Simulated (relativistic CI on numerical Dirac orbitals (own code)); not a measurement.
## At24+: q coefficients and field-shift factors

These numbers are calculated, not measured: Dirac-Coulomb-Breit CI, KLI orbitals optimised for each configuration, derivatives by finite differences, unscaled Slater integrals, QED left out (own radial code, finite nucleus).

CI space (outside the closed core [Kr] 4d10): 4f14.5s, 4f14.5p, 4f13.5s2, 4f14.5d, 4f12.5s.5p2, 4f13.5s.5p, 4f12.5s2.5p, 4f13.5p2. Levels of other configurations are missing.

With x = (α/α₀)² − 1 an excitation energy changes as ω = ω₀ + qx; K = 2q/ω₀ is the relative enhancement. Terms are leading LS components, so labels can repeat. The field-shift factor is F = δν/δ⟨r²⟩ for the transition from the lowest level.

Lowest level 4f14.5s 2S_1/2.

| Level | ω₀ (cm⁻¹) | q (cm⁻¹) | K | F (GHz/fm²) |
| --- | --- | --- | --- | --- |
| 4f14.5p 2P°_1/2 | 439641 | 87860 | 0.4 | -1410 |
| 4f13.5s2 2F°_7/2 | 550363 | -761600 | -2.77 | 1610 |
| 4f13.5s2 2F°_5/2 | 603144 | -713100 | -2.36 | 1610 |
| 4f14.5p 2P°_3/2 | 774658 | 530700 | 1.37 | -1540 |
| 4f13.5s.5p 4D_7/2 | 935276 | -682400 | -1.46 | 206 |
| 4f13.5s.5p 2G_7/2 | 967239 | -665600 | -1.38 | 196 |
| 4f13.5s.5p 4G_9/2 | 969666 | -671200 | -1.38 | 201 |
| 4f13.5s.5p 4F_5/2 | 972897 | -668700 | -1.37 | 199 |
| 4f13.5s.5p 4G_5/2 | 990728 | -635700 | -1.28 | 208 |
| 4f13.5s.5p 2D_5/2 | 1024144 | -616500 | -1.2 | 200 |
| 4f13.5s.5p 2G_7/2 | 1024683 | -622500 | -1.21 | 200 |
| 4f13.5s.5p 4F_3/2 | 1029400 | -620700 | -1.21 | 204 |
| 4f13.5s.5p 4G_11/2 | 1270500 | -227400 | -0.358 | 64.5 |

At this charge transitions that keep the count of f electrons are usually good to a few per cent. Levels that differ in their count of f electrons can be misplaced by several ten thousand cm⁻¹, since the correlation energy of f electrons is missing or only estimated; rates across such gaps can be off by orders of magnitude.
